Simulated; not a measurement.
Reactions of Cl₂GeH₄OSSi (`O[SiH](Cl)[S][GeH2][Cl]`).

Isolated molecules relaxed with PBE0-D4/def2-TZVP; ΔE leaves out vibrations. CCSD(T)/CBS adds triple-zeta CCSD(T) − MP2 to the extrapolated MP2 energy (def2 sets, frozen cores). This one scheme is used for every species. Functionals use def2-TZVPP. For Br, Ge outer-core shells are correlated without core-valence functions, which leaves a few kJ/mol of doubt a bond. Scalar relativity is left out up to krypton. One conformer a species, not always the lowest.

| reaction | ωB97X-V (kcal/mol) | ωB97M-V (kcal/mol) | CCSD(T)/CBS(def2) (kcal/mol) |
| --- | --- | --- | --- |
| `O[SiH](Cl)[S][GeH2][Cl]` + `CBr` → `O[SiH](Cl)Br` + `C[S][GeH2][Cl]` | -8.0 | -8.0 | -8.1 |
| `O[SiH](Cl)[S][GeH2][Cl]` + CH₄ → `C[SiH](O)Cl` + `[SH][GeH2][Cl]` | 15.9 | 16.1 | 16.8 |
| `O[SiH](Cl)[S][GeH2][Cl]` + `CCF` → `O[SiH](Cl)CF` + `C[S][GeH2][Cl]` | 26.3 | 26.5 | 27.1 |
| `O[SiH](Cl)[S][GeH2][Cl]` + `OC(F)Cl` → `Cl[SiH2][S][GeH2][Cl]` + `OC(O)(F)Cl` | 34.2 | 35.0 | 36.5 |
| `O[SiH](Cl)[S][GeH2][Cl]` + `N[SiH](O)Cl` → `O[Si@@H](Cl)N[Si@@H](O)Cl` + `[SH][GeH2][Cl]` | -2.2 | -2.2 | -1.6 |
| `O[SiH](Cl)[S][GeH2][Cl]` + `[OH][GeH3]` → `O[SiH](Cl)[O][GeH3]` + `[SH][GeH2][Cl]` | -15.8 | -15.6 | -15.4 |
| `O[SiH](Cl)[S][GeH2][Cl]` + `CN[SiH2]Cl` → `C[N]([SiH2]Cl)[GeH2][Cl]` + `O[SiH](S)Cl` | 8.5 | 8.9 | 7.9 |
| `O[SiH](Cl)[S][GeH2][Cl]` + `O[SiH](O)S` → `O[SiH](O)S[SiH](O)Cl` + `[SH][GeH2][Cl]` | -1.1 | -1.1 | -0.8 |
| `O[SiH](Cl)[S][GeH2][Cl]` + `O[SiH2]F` → `F[SiH2][O][GeH2][Cl]` + `O[SiH](S)Cl` | 1.2 | 2.2 | 2.3 |
| `O[SiH](Cl)[S][GeH2][Cl]` + CH₃NH₂ → `N[SiH](O)Cl` + `C[S][GeH2][Cl]` | -7.5 | -7.8 | -7.8 |

Largest T1 diagnostic: 0.012, for `O[SiH](O)S[SiH](O)Cl`.

Wall-clock times of runs on species here (5 to 13 atoms): PBE0-D4/def2-TZVPP single point (24 runs), 0.25 to 15 s each on 2 to 4 threads, plus one NVIDIA H100 GPU for 5 of the runs; PBE0-D4/def2-TZVP vibrational analysis (17 runs), 1.7 s to 2.7 min each on 2 to 4 threads. They ran on various AMD EPYC, Arm Neoverse and Intel Xeon processors (where recorded). Some hosts and some GPUs were shared, so the times are rough. The program was a development build.
